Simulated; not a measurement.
Reactions of `C[O][In]([SH])[Cl]`.

Computed with an electronic-structure code on PBE0-D4/def2-TZVP structures; ΔE is electronic, products minus reactants. CCSD(T)/CBS adds triple-zeta CCSD(T) − MP2 to the extrapolated MP2 energy (def2 sets, frozen cores). This one scheme is used for every species. Functionals use def2-TZVPP. B3LYP here is the variant with VWN-RPA as its local correlation; programs differ in this. Open shells (•) are unrestricted, without spin–orbit coupling. def2 core potentials past Kr. For Br, In outer-core shells are correlated without core-valence functions, which leaves a few kJ/mol of doubt a bond. Scalar relativity is left out up to krypton. One conformer a species, not always the lowest.

```
                                                                      reaction  CCSD(T)/CBS(def2) (eV)
`C[O][In]([SH])[Cl]` + `O[SiH2]B(O)F` → `CO[SiH2]B(O)F` + `[OH][In]([SH])[Cl]`                   -0.16
    `C[O][In]([SH])[Cl]` + `N[SiH2]C=O` → `CN[SiH2]C=O` + `[OH][In]([SH])[Cl]`                   -0.22
                              `C[O][In]([SH])[Cl]` → `C[O][In][Cl]`• + `[SH]`•                    3.28
                     `C[O][In]([SH])[Cl]` + HCl → `[SH][In]([Cl])[Cl]` + CH₃OH                   -0.89
                    `C[O][In]([SH])[Cl]` + CH₄ → `[CH3][In]([SH])[Cl]` + CH₃OH                    0.35
                             `C[O][In]([SH])[Cl]` + H₂ → `C[O][InH][Cl]` + H₂S                    0.66
                     `C[O][In]([SH])[Cl]` + H₂O → `[OH][In]([SH])[Cl]` + CH₃OH                       ?
                     `C[O][In]([SH])[Cl]` + CH₃OH → `C[O][In]([SH])[O]C` + HCl                    0.99
                       `C[O][In]([SH])[Cl]` + HBr → `C[O][In]([Cl])[Br]` + H₂S                       ?
            `C[O][In]([SH])[Cl]` + `O[SiH3]` → `C[O][In]([SH])[O][SiH3]` + HCl                       ?
```

Question: Fill in the missing values. (Estimate.)

Answer: Computed: `C[O][In]([SH])[Cl]` + H₂O → `[OH][In]([SH])[Cl]` + CH₃OH: -0.01 eV; `C[O][In]([SH])[Cl]` + HBr → `C[O][In]([Cl])[Br]` + H₂S: -0.39 eV; `C[O][In]([SH])[Cl]` + `O[SiH3]` → `C[O][In]([SH])[O][SiH3]` + HCl: +0.72 eV.

Largest T1 diagnostic: 0.021, for `C[O][In][Cl]`•.

Wall times of runs on species here (2 to 13 atoms): PBE0-D4/def2-TZVPP single point (22 runs), 0.05 to 12 s each on 2 to 4 threads, plus one NVIDIA H100 GPU for 2 of the runs; CCSD(T)/def2-TZVPP single point (22 runs), 0.1 s to 6 min each on 2 to 4 threads, plus one NVIDIA H100 GPU for 4 of the runs; PBE0-D4/def2-TZVP relaxation (22 runs), 0.15 s to 1.9 min each on 2 to 4 threads, plus one NVIDIA H100 GPU for 3 of the runs; PBE0-D4/def2-TZVP vibrational analysis (19 runs), 0.15 s to 2.9 min each on 2 to 4 threads, plus one NVIDIA H100 GPU for 3 of the runs. They ran on various AMD EPYC, Arm Neoverse and Intel Xeon processors (where recorded). Some hosts and some GPUs were shared, and the program was a development build.
